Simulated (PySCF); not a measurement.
PySCF was given this input:
```python
from pyscf import gto, scf

mol = gto.M(
    atom='''
C     0.02175028   -0.12408657    0.25511709
C    -0.03382703   -0.78243920   -0.96149211
C    -0.03562593    0.72694132   -0.96482053
C    -0.03703522   -0.02725049    1.59144410
H     0.74712244   -1.39169963   -1.41643569
H     0.85066478    1.35445423   -1.19119110
H    -0.95600069    1.25563075   -1.25226488
H     0.06907213   -0.89566575    2.23581421
H    -0.20243112    0.91829006    2.10258625
''',
    basis='6-31g*',
    charge=-1,
    verbose=5,
)

mf = scf.RHF(mol)
mf = mf.density_fit(auxbasis='def2-universal-jkfit')
mf.kernel()
```

**Question.** Estimate the HOMO energy that DF-HF/6-31G* (PySCF) returns for this input.

**Answer.** -0.78 eV

**Question.** What is the computed total energy (DF-HF/6-31G*)?

**Answer.** -154.211587 Ha

**Question.** Give the Mulliken (on the basis functions themselves) charges in atom order at the level DF-HF/6-31G*.

**Answer.** C1 0.20, C2 -0.47, C3 -0.40, C4 -0.63, H5 0.05, H6 0.05, H7 0.07, H8 0.07, H9 0.07
